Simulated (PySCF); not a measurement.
C₂H₁₀BOP.
Bonds: C1–C2, C2–O3, O3–B4, B4–P5. Hydrogens: H6, H7, H8 on C1; H9, H10 on C2; H11, H12 on B4; H13, H14, H15 on P5.

Level of theory: PBE0-D3(BJ)/def2-SVP geometry optimisation, gas phase in PySCF 2.14.0.

What internal coordinates does the optimisation give?

```csv
bond,length (bohr)
C1–C2,2.857
C2–O3,2.639
O3–B4,2.696
B4–P5,3.757
"C1–H6, C1–H7, C1–H8",2.080
"C2–H9, C2–H10",2.098
"B4–H11, B4–H12",2.335
"P5–H13, P5–H14, P5–H15",2.676
```

Bonds in one row agree within 0.02 bohr and their mean is given. A selection of angles:
```csv
angle,degrees
C2–C1–H6,111.1
C2–C1–H7,110.4
H6–C1–H7,108.4
C1–C2–O3,109.7
C1–C2–H9,110.0
O3–C2–H9,110.5
O3–C2–H10,110.5
H9–C2–H10,106.1
C2–O3–B4,115.6
O3–B4–P5,106.0
O3–B4–H11,117.6
P5–B4–H11,99.7
H11–B4–H12,111.7
B4–P5–H13,119.7
B4–P5–H15,113.1
H13–P5–H14,99.7
H13–P5–H15,100.6
```

Dihedral angles: C1–C2–O3–B4 178° (antiperiplanar); C2–O3–B4–P5 -176° (antiperiplanar). The mirror-image conformer, all signs reversed, is as good.

P5 (phosphorus bonded to B and 3 H) is distorted tetrahedral (angles from 99.7° to 119.8°). B4 (four-coordinate boron) is distorted tetrahedral (angles from 99.7° to 118.0°).

Point group: near Cs, missed by 0.10 Å at most; the miss may be what the optimiser left on a soft mode. No frequency check. The numbers are those of one conformer.

Time: 51 s; peak memory 0.51 GiB. Hardware: an Arm Neoverse V2 with one thread, shared host with 96 logical CPUs at a one-minute load of 60. That covers the optimisation of the geometry.
